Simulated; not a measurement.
Results of a calculation; reference values are marked as such.
All-electron atom: Ba4+ in [Kr] 4d10 5s2 5p4. Level of theory: scalar-relativistic Kohn-Sham, exchange-only LDA, spin-unpolarised, spherical densities, finite nucleus; Fermi nuclear charge, rms radius 4.8378 fm (a radial shooting solver on a logarithmic mesh with Libxc functionals).

Normalised radial functions P(r) = r R(r), r in bohr:

r,5s,6s
0.001201,0.0379,0.0192
0.001615,0.0484,0.0245
0.002171,0.0613,0.0310
0.002919,0.0766,0.0388
0.003924,0.0942,0.0477
0.005276,0.1130,0.0572
0.007093,0.1309,0.0663
0.009537,0.1442,0.0731
0.01282,0.1466,0.0742
0.01724,0.1296,0.0656
0.02336,0.0823,0.0417
0.03141,0.0022,0.0010
0.04223,-0.1037,-0.0526
0.05678,-0.2029,-0.1028
0.07633,-0.2362,-0.1195
0.1026,-0.1412,-0.0710
0.138,0.0832,0.0429
0.1855,0.3084,0.1564
0.2494,0.3101,0.1548
0.3353,-0.0178,-0.0146
0.4508,-0.4318,-0.2211
0.6061,-0.4628,-0.2171
0.815,0.0542,0.0698
1.096,0.7062,0.3680
1.473,0.9516,0.3112
1.981,0.6990,-0.1443
2.663,0.3018,-0.5989
3.58,0.0711,-0.6328
4.813,0.0078,-0.3345
6.471,0.0003,-0.0877
8.7,0.0000,-0.0098

5s: eigenvalue -68.947 eV, 4 radial nodes at r = 0.0316, 0.125, 0.331, 0.796 bohr, <r> = 1.58 bohr, 90 % of the charge inside 2.25 bohr. 6s (empty): eigenvalue -26.779 eV, 5 radial nodes at r = 0.0316, 0.125, 0.329, 0.769, 1.83 bohr, <r> = 3.28 bohr, 90 % of the charge inside 4.60 bohr.

Cost: the run behind this took 0.16 s of wall time on one thread of Arm Neoverse N1. The host was shared, so the time is rough.
